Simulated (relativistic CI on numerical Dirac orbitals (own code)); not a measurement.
# Hs2+: what numerical and physical settings do to a radial Dirac CI calculation

Reference input:

```
atom Hs  Z=108  charge=2  electrons=106
nucleus A=269  rms_radius_fm=5.9666
hamiltonian dirac-coulomb  breit=on  qed=on  c_scale=1
orbitals kli  potential=per-configuration
slater_scale 1
correlation none
mixing on
grid step=0.0125 r_max=107.9
scf mixing=0.4 start=green max_iterations=150 tolerance=2e-08 node_fill=0.05
configurations
  [Rn] 5f14 6d5 7s
  [Rn] 5f14 6d4 7s2
  [Rn] 5f14 6d6
end
```

Computed lowest total energy -42718.29769 Ha, first excitation 7480.3 cm⁻¹, 39 SCF steps. Runs with settings changed; * marks those that are bad on purpose (the QED terms keep the true α when c is scaled):

| Changed | Outcome | Lowest level | ΔE (Ha) | First excitation (cm⁻¹) | SCF steps | Message |
| --- | --- | --- | --- | --- | --- | --- |
| SCF mixing 0.9 | converged | 6d5 7s 7S_3 | 2.18e-09 | 7480.3 | 54 |  |
| SCF tolerance 0.0001, speed of light × 0.8 | converged | 6d4 7s2 3P_0 | -6690 | 8236.1 | 31 |  |
| grid step 0.03 | converged | 6d5 7s 7S_3 | 0.000745 | 7480.3 | 39 |  |
| Breit term off, Slater scale 0.5 | converged | 6d4 7s2 3P_0 | -68.8 | 2502.3 | 39 |  |
| nuclear radius 5966.6432 fm * | converged | 6d6 5D_4 | 24700 | 1077.4 | 36 |  |
| charge 4 * | refused |  |  |  | 0 | configuration [Rn] 5f14 6d5 7s has 106 electrons, the ion has 104 |

With so few configurations and no correlation, terms lie too far apart (by 10 to 50 % near neutrality), their order can be wrong, and levels of other configurations are missing.
